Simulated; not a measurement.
The uranium ion U33+, configuration [Kr] 4d10 4f13. Calculated with a radial shooting solver on a logarithmic mesh with Libxc functionals: Dirac Kohn-Sham, PBE, spin-unpolarised, spherical densities, finite nucleus; open shells fill j = l - 1/2 first; Fermi nuclear charge, rms radius 5.8571 fm.

Unscreened Slater integrals over Kohn-Sham orbitals (cm^-1). Large and small components are both included.

integral,value
"F0(4f7/2,4f7/2)",589980
"F2(4f7/2,4f7/2)",309230
"F4(4f7/2,4f7/2)",200920
"F6(4f7/2,4f7/2)",146710
"F0(4f7/2,4f5/2)",593880
"F2(4f7/2,4f5/2)",310740
"F4(4f7/2,4f5/2)",201780
"G2(4f7/2,4f5/2)",307740
"G4(4f7/2,4f5/2)",199920
"G6(4f7/2,4f5/2)",145970
"F0(4f7/2,4d5/2)",570560
"F2(4f7/2,4d5/2)",284640
"F4(4f7/2,4d5/2)",184770
"G1(4f7/2,4d5/2)",303530
"G3(4f7/2,4d5/2)",205060
"G5(4f7/2,4d5/2)",149330
"F0(4f7/2,4d3/2)",579210
"F2(4f7/2,4d3/2)",290210
"G3(4f7/2,4d3/2)",210620
"G5(4f7/2,4d3/2)",152940
"F0(4f5/2,4f5/2)",597880
"F2(4f5/2,4f5/2)",312380
"F4(4f5/2,4f5/2)",202740
"F0(4f5/2,4d5/2)",573970
"F2(4f5/2,4d5/2)",284850
"F4(4f5/2,4d5/2)",184450
"G1(4f5/2,4d5/2)",300660
"G3(4f5/2,4d5/2)",203250
"G5(4f5/2,4d5/2)",148040
"F0(4f5/2,4d3/2)",582820
"F2(4f5/2,4d3/2)",290650
"G1(4f5/2,4d3/2)",314410
"G3(4f5/2,4d3/2)",211130
"F0(4d5/2,4d5/2)",561210
"F2(4d5/2,4d5/2)",286330
"F4(4d5/2,4d5/2)",193850
"F0(4d5/2,4d3/2)",569040
"F2(4d5/2,4d3/2)",289410
"G2(4d5/2,4d3/2)",287300
"G4(4d5/2,4d3/2)",194570
"F0(4d3/2,4d3/2)",577340
"F2(4d3/2,4d3/2)",293290

The calculation behind this took 0.14 s of wall time on one thread (processor not recorded).
